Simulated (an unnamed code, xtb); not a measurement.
Two structures of C3H8BCl

We compare I, a singlet given by its coordinates, with II, a singlet given by its coordinates. Both are isolated molecules in the gas phase, relaxed with B3LYP-D3(BJ)/def2-SVP.

I (Å):

```yaml
atoms:
  - { symbol: C, position_ang: [-0.2308, -1.4364, 1.3932] }
  - { symbol: C, position_ang: [0.8895, -0.9604, 0.4956] }
  - { symbol: C, position_ang: [0.3162, -0.2011, -0.7057] }
  - { symbol: B, position_ang: [-1.0338, -2.7482, 1.1043] }
  - { symbol: Cl, position_ang: [0.4250, -2.4941, 2.8103] }
  - { symbol: H, position_ang: [-0.5604, -3.5580, 0.3474] }
  - { symbol: H, position_ang: [-2.1257, -2.9075, 1.5844] }
  - { symbol: H, position_ang: [-0.7647, -0.6140, 1.8868] }
  - { symbol: H, position_ang: [1.4713, -1.8295, 0.1498] }
  - { symbol: H, position_ang: [1.5799, -0.3089, 1.0573] }
  - { symbol: H, position_ang: [-0.3467, -0.8454, -1.3053] }
  - { symbol: H, position_ang: [-0.2677, 0.6781, -0.3872] }
  - { symbol: H, position_ang: [1.1241, 0.1550, -1.3629] }
```

Close contacts (Å): C1–C2 1.51, C1–B4 1.56, C1–Cl5 1.89, C2–C3 1.53, B4–Cl5 2.26, C1–H8 1.10, C2–H9 1.10, C2–H10 1.10, C3–H11 1.10, C3–H12 1.10, C3–H13 1.10, B4–H6 1.21, B4–H7 1.20.

II (Å):

```xyz
13

C     0.5051    0.7772    0.1032
C     1.9436    1.2350    0.1464
C     0.2550   -0.5623    0.7540
B    -0.4539    1.2971   -1.0239
Cl   -0.5845    2.1086    1.0131
H    -1.4802    0.7046   -1.2418
H    -0.0847    2.1900   -1.7439
H     2.3684    1.1802    1.1614
H     2.0589    2.2556   -0.2415
H     2.5301    0.5583   -0.4996
H     0.7543   -1.3319    0.1394
H     0.6787   -0.6183    1.7694
H    -0.8154   -0.8038    0.7928
```

Close contacts (Å): C1–C2 1.51, C1–C3 1.51, C1–B4 1.57, C1–Cl5 1.95, B4–Cl5 2.20, C2–H8 1.10, C2–H9 1.10, C2–H10 1.10, C3–H11 1.10, C3–H12 1.10, C3–H13 1.10, B4–H6 1.20, B4–H7 1.20.

Problem. Estimate which is lower in electronic energy at CCSD(T)/def2-SVP + ΔMP2/def2-TZVPP, and by roughly how much.

Solution. The CCSD(T)/def2-SVP + ΔMP2/def2-TZVPP calculation puts structure II lower, by 0.154 eV.

The same difference at several levels:

```tsv
level	geometry	E(II) − E(I) (eV)	departure from the last row (eV)	job, with rough time for the two
GFN2-xTB	GFN2-xTB	−0.164	−0.011	optimisation
HF/STO-3G	GFN2-xTB	−0.149	+0.005	single point, 0.32 s
r2SCAN-D4/def2-SVP	GFN2-xTB	−0.205	−0.052	single point, 3.1 s
B3LYP-D3(BJ)/def2-SVP	B3LYP-D3(BJ)/def2-SVP	−0.166	−0.013	optimisation, 32 s
HF/def2-SVP	B3LYP-D3(BJ)/def2-SVP	−0.092	+0.062	part of the CCSD(T) run
MP2/def2-SVP	B3LYP-D3(BJ)/def2-SVP	−0.174	−0.020	part of the CCSD(T) run
CCSD(T)/def2-SVP	B3LYP-D3(BJ)/def2-SVP	−0.167	−0.014	single point
CCSD(T)/def2-SVP + ΔMP2/def2-TZVPP	B3LYP-D3(BJ)/def2-SVP	−0.154		single point, 28 s
```

None of the levels shown reverses the order. The largest departure from CCSD(T)/def2-SVP + ΔMP2/def2-TZVPP is that of HF/def2-SVP, 0.062 eV. The last row adds to CCSD(T) the change of the MP2 difference between the two basis sets, here +0.014 eV.

With thermal terms from frequencies at re-optimised GFN2-xTB minima (ideal gas, soft modes damped towards free rotors, one conformer each, 298.15 K, 1 atm): on the last row, ΔE + ΔZPE = −0.174, ΔH = −0.171, ΔG = −0.159 eV.

The correlated steps freeze 9 core orbitals. Codes used: unnamed code, xtb 6.7.1; the last row on 2 threads of Intel(R) Xeon(R) 6975P-C (Granite Rapids) on a shared host.
